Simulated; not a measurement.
Species: the dysprosium ion Dy4+. Configuration: [Xe] 4f8. All-electron calculation, scalar-relativistic Kohn-Sham, PBE, spin-polarised, spherical densities, finite nucleus; open shells are filled with parallel spins first (spin-orbit coupling, left out, can overturn this in heavy ions); Fermi nuclear charge, rms radius 5.2218 fm. Program: a radial shooting solver on a logarithmic mesh with Libxc functionals.

Local quantities along the radius. ELF = 1/(1 + alpha^2) is the electron localisation function; alpha = (tau - tau_W)/tau_unif compares the Pauli kinetic energy density with that of the uniform gas (summed over spins). tau is taken from the large components.

```
   r/bohr * ELF (the largest magnitude, 0.999, reaches the edge; | marks zero)
 0.001319 |                                                      *
 0.001745 |                                                      *
  0.00229 |                                                      *
  0.00303 |                                                      *
 0.003977 |                                                      *
 0.005263 |                                                      *
 0.006908 |                                                      *
  0.00914 |                                                     *
    0.012 |                                                    *
  0.01587 |                                               *
  0.02083 |                                 *
  0.02757 |                   *
  0.03648 |                    *
  0.04788 |                                *
  0.06335 |                                        *
  0.08315 |                                 *
     0.11 |                  *
   0.1444 |                         *
   0.1911 |                                       *
   0.2508 |                                *
   0.3318 |            *
   0.4356 |                              *
   0.5763 |                                       *
   0.7564 |                         *
    1.001 |                  *
    1.324 |                                 *
    1.738 |                                   *
      2.3 |                 *
    3.019 | *
    3.994 *
```

On this mesh the ELF has minima near r = 0.032, 0.11, 0.33, 1.0 bohr, which separate the shells, and maxima near 0.063 (0.74), 0.22 (0.73), 0.58 (0.72), 1.5 (0.68).

Time and hardware: the run behind this needed 0.28 s (wall time) on one thread (processor not recorded).
